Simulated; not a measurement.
Species: Lr XL. Configuration: [Kr] 4d10 4f14 5s2 5p2.

Method: Dirac Kohn-Sham, PBE, spin-unpolarised, spherical densities, point nucleus; open shells are shared between the two j in proportion to 2j + 1; computed with a radial shooting solver on a logarithmic mesh with Libxc functionals.

Energy parts (hartree):
| part | energy |
|---|---|
| total | -37018.0054 |
| kinetic | 49456.2793 |
| electron-nucleus | -96056.0460 |
| Hartree | 10121.2098 |
| exchange-correlation | -539.4486 |

Orbitals (lengths in bohr, moments of r in powers of bohr; <r^-3> diverges for s and p1/2; r(90%) holds 90 % of the orbital's charge):
orbital      occ.  eigenvalue (hartree)       <r^4>  r(90%)  <r^-3>  <1/r>
1s1/2           2             -5704.445   1.034e-07  0.0214       -  154.8
2s1/2           2             -1154.559  0.00001315  0.0750       -  40.23
2p1/2           2             -1117.974   7.246e-06  0.0643       -  39.98
2p3/2           4             -866.2000  0.00001717  0.0801   53740  26.02
3s1/2           2             -337.3217   0.0004658   0.182       -  14.37
3p1/2           2             -320.9471   0.0003868   0.175       -  14.22
3p3/2           4             -260.9775   0.0007201   0.204   14100  10.50
3d3/2           4             -236.7595   0.0004406   0.181    2540  10.41
3d5/2           6             -225.5235   0.0005207   0.188    1813  9.761
4s1/2           2             -125.2080    0.008656   0.376       -  6.207
4p1/2           2             -117.6237    0.008525   0.375       -  6.081
4p3/2           4             -100.7034     0.01439   0.427    4082  4.817
4d3/2           4             -89.20463     0.01376   0.425   713.4  4.658
4d5/2           6             -86.20897     0.01567   0.439   494.9  4.434
4f5/2           6             -71.17575     0.01287   0.420   132.7  4.224
4f7/2           8             -70.30206     0.01365   0.427   122.4  4.140
5s1/2           2             -61.40058      0.1016   0.691       -  3.084
5p1/2    0.666667             -58.00603      0.1086   0.704       -  2.996
5p3/2     1.33333             -52.25694      0.1624   0.777    1444  2.542

The highest occupied level is 5p3/2 at -1422.0 eV. For comparison, the ionisation energy in NIST's Atomic Spectra Database is 1570 eV (theoretical). In exact Kohn-Sham theory the highest level is minus the ionisation energy, but local and semilocal functionals leave it too shallow, through self-interaction and a potential that decays too fast; potentials with the right tail come closer. The density falls to 0.001 e/bohr^3 at r = 1.19 bohr. Summed over all electrons, <r^2> = 4.502 bohr^2, which gives a Langevin (diamagnetic) susceptibility term of -3.57 x 10^-6 cm^3/mol.

Beside tabulated values, note that spin-unpolarised runs miss the spin-polarisation part of the exchange energy of open shells.

The calculation behind this needed 0.13 s (wall time) on one thread (processor not recorded).
